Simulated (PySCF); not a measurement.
PySCF was given this input:
```python
from pyscf import gto, scf, dft, solvent

mol = gto.Mole()
mol.atom = '''
    F    -0.00000000   -0.00000000   -1.11677957
    S     0.00000000    0.00000000    0.62818851
'''
mol.basis = '6-31g*'
mol.charge = -1
mol.verbose = 3
mol.build()

mf = dft.RKS(mol)
mf.xc = 'pbe0'
mf = mf.PCM()
mf.with_solvent.method = 'IEF-PCM'
mf.with_solvent.eps = 7.4257
mf.with_solvent.r_probe = 0.5
mf.kernel()
```

Task: What does this run give for the nuclear repulsion energy, HOMO energy, HOMO-LUMO gap, number of basis functions?

Result: 
* **nuclear repulsion energy**: 43.6693 Eh
* **HOMO energy**: -3.50 eV
* **HOMO-LUMO gap**: 5.22 eV
* **number of basis functions**: 32
